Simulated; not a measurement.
Coupled-cluster diagnostics for [CrO3S]2- (CrSO₃²⁻).

Geometry of the singlet (r2SCAN-D4/def2-SVPD):

| atom | x (Å) | y (Å) | z (Å) |
| --- | --- | --- | --- |
| Cr1 | -0.0804 | -0.0441 | -0.0738 |
| O2 | -0.5989 | 1.1363 | -1.0628 |
| O3 | 0.5888 | -1.2370 | -0.9513 |
| O4 | -1.3328 | -0.6309 | 0.7795 |
| S5 | 1.4234 | 0.7757 | 1.3084 |

Correlated methods freeze 13 core orbitals; core or outer-core shells of Cr are correlated, in sets that lack core-valence functions. A multiply charged anion in the gas phase is held together partly by the finite basis.

(1) Estimate the CCSD(T) correlation energy, the shares of MP2 and (T), T1 and the reference's ⟨S²⟩ for: charge -2, singlet, own geometry in def2-SVPD; and the rough time on 4 threads of Arm Neoverse V1 on a shared host.

## Answers

(1) 
```csv
state,basis,correlation (eV),MP2 share (%),(T) share (%),T1,⟨S²⟩ (pure),wall time,remarks
"charge -2, singlet, own geometry",def2-SVPD,-38.749,107.0,8.7,0.042,0.00 (0.00),36 s,"HOMO above zero, flagged by the program, restricted SCF unstable"
```
Customary marks for T1 are 0.02 (closed shells), 0.045 (open shells) and about 0.05 (3d metals). T1 exceeds 0.02 in 1 of 1 rows and 0.045 in 0; the higher it lies, the less the single-reference result can be trusted.
